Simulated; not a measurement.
Reaction (ligand exchange at the Al–O bond): `[AlH2][O]C=S` + `C[SiH2]N` → `C[SiH2][NH][AlH2]` + `OC=S`

Computed with an electronic-structure code on PBE0-D4/def2-TZVP structures; ΔE is electronic, products minus reactants. CCSD(T)/CBS is the MP2 limit (def2-TZVPP, def2-QZVPP) plus CCSD(T) − MP2 in def2-TZVPP, frozen cores. This one scheme is used for every species. Functionals use def2-TZVPP. B3LYP here is the variant with VWN-RPA as its local correlation; programs differ in this. One conformer a species, not always the lowest.

`[AlH2][O]C=S`:

```xyz
7

Al   -0.271    1.319   -0.510
O    -0.097   -0.398   -0.510
C     0.244   -1.261    0.428
S     0.350   -2.857    0.224
H     0.020    2.062    0.850
H    -0.705    1.940   -1.884
H     0.460   -0.805    1.402
```

`C[SiH2]N`:

```xyz
10

C     0.789    1.025   -0.533
Si    0.204   -0.660    0.032
N    -1.367   -0.730    0.731
H     1.795    0.959   -0.959
H     0.823    1.731    0.301
H     0.126    1.437   -1.298
H     1.157   -1.168    1.058
H     0.195   -1.573   -1.144
H    -1.535   -0.370    1.656
H    -2.189   -0.650    0.156
```

`C[SiH2][NH][AlH2]`:

```xyz
12

C     2.006    0.303    0.104
Si    0.238    0.614    0.620
N    -0.825   -0.684    0.199
Al   -2.229   -0.685   -0.897
H     2.644    1.143    0.390
H     2.403   -0.595    0.585
H     2.080    0.169   -0.978
H     0.220    0.856    2.093
H    -0.291    1.826   -0.062
H    -0.622   -1.562    0.660
H    -3.027   -2.043   -1.065
H    -2.596    0.657   -1.648
```

`OC=S`:

```xyz
5

O    -0.071   -0.824   -0.575
C    -0.083    0.327    0.095
S    -1.024    1.571   -0.282
H     0.566   -1.430   -0.178
H     0.612    0.356    0.940
```

(1) Is it downhill or uphill in electronic energy at CCSD(T)/CBS, and by how much? (Estimate.)

(2) What do these levels give: r2SCAN-D4, PBE0-D4, B3LYP-D4, MP2/def2-TZVPP, CCSD(T)/def2-TZVPP, HF/def2-QZVPP? (Best estimate.)

Largest T1 diagnostic among the species: 0.018.

## Answers

(1) Computed: Uphill: ΔE = +28.3 kJ/mol.

(2) The calculation gave: r2SCAN-D4 25.4, PBE0-D4 24.8, B3LYP-D4 30.4, MP2/def2-TZVPP 27.8, CCSD(T)/def2-TZVPP 26.8, HF/def2-QZVPP 41.8 kJ/mol.

In def2-TZVPP, CCSD(T) changes the Hartree–Fock value by −14.3 kJ/mol (the triples alone add −2.4 kJ/mol) and MP2 changes it by −13.3 kJ/mol.

Wall times of runs on species here (5 to 12 atoms): PBE0-D4/def2-TZVPP single point (4 runs), 1.1 to 2.8 s each on 2 to 4 threads; B3LYP-D4/def2-TZVPP single point (4 runs), 1.6 to 4.4 s each on 2 to 4 threads; PBE0-D4/def2-TZVP relaxation (4 runs), 11 to 21 s each on 2 to 4 threads; MP2/def2-QZVPP single point (3 runs), 5.5 to 21 s each on 2 to 4 threads; PBE0-D4/def2-TZVP vibrational analysis (3 runs), 22 to 96 s each on 2 threads; CCSD(T)/def2-QZVPP single point, 38 s on 2 threads. They ran on various AMD EPYC, Arm Neoverse and Intel Xeon processors (where recorded). Some hosts were shared with other jobs. The program was a development build.
